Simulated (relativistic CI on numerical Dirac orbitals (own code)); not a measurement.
What each ingredient does to the levels of Ds75+

Base calculation: Dirac-Coulomb-Breit CI, orbitals from a KLI potential per configuration, QED by a radiative potential, unscaled Slater integrals.

Configuration list (outside the closed core [Ar] 3d10): 4s2 4p5, 4s2 4p4 4d, 4s 4p6, 4s2 4p4 4f, 4s 4p5 4d, 4s 4p5 4f, 4s2 4p3 4d 4f, 4s 4p4 4d2, 4p6 4d, 4p6 4f, 4p5 4d2, 4p4 4d3, 4p4 4d2 4f. Double excitations out of closed p, d and f shells are left out; levels of such configurations are missing from the list, as are those of other unlisted configurations, and high levels can miss mixing partners.

Variants: (1) configuration mixing switched off; (2) Breit term removed. Shifts of the energy above 4s2 4p5 2P°_3/2, in eV, for the lowest level and the first level of each name with at least 55 % of one term (blank where a level changes its place among those of its configuration and J or its character, or is not in the variant):

```tsv
Level	Base	Δ(1)	Δ(2)
4s2 4p5 2P°_3/2	0.00	0.00	0.00
4s2 4p4 4d 2D_3/2	307.81		+1.17
4s2 4p4 4d 4F_9/2	438.24	+1.39	+4.11
4s2 4p4 4d 2P_1/2	446.74	+3.33	+3.72
4s2 4p4 4d 2D_5/2	461.66	+1.92	+3.56
4s2 4p4 4f 4D°_1/2	781.59	+1.31	+4.96
4s2 4p4 4f 4G°_11/2	829.16	-0.97	+7.03
4s2 4p4 4f 2F°_7/2	838.82	-0.68	+6.59
4s2 4p5 2P°_1/2	841.62	-0.35	+8.06
4s 4p6 2S_1/2	1057.60	+18.05	+3.36
4s2 4p4 4d 4D_1/2	1114.62	+1.57	+9.34
4s2 4p4 4d 2G_7/2	1130.47	+1.99	+10.20
```

At this charge energies of transitions that change n are usually good to better than 1 %, and those within a shell (Δn = 0) to a few per cent.

Ionisation energy from the two ground configurations alone: base 6083.76 eV; Breit term removed 6091.75 eV. The NIST ASD value (theoretical) is 6080 eV.

LS names give the leading component of a level, which can be under half, so a name can repeat, a term be missing and a line seem to break the LS rules.

Cost: 3 timed runs behind this took 1.9 to 2.3 s of wall time each, on one thread of Arm Neoverse N1. The hosts were shared with other jobs.
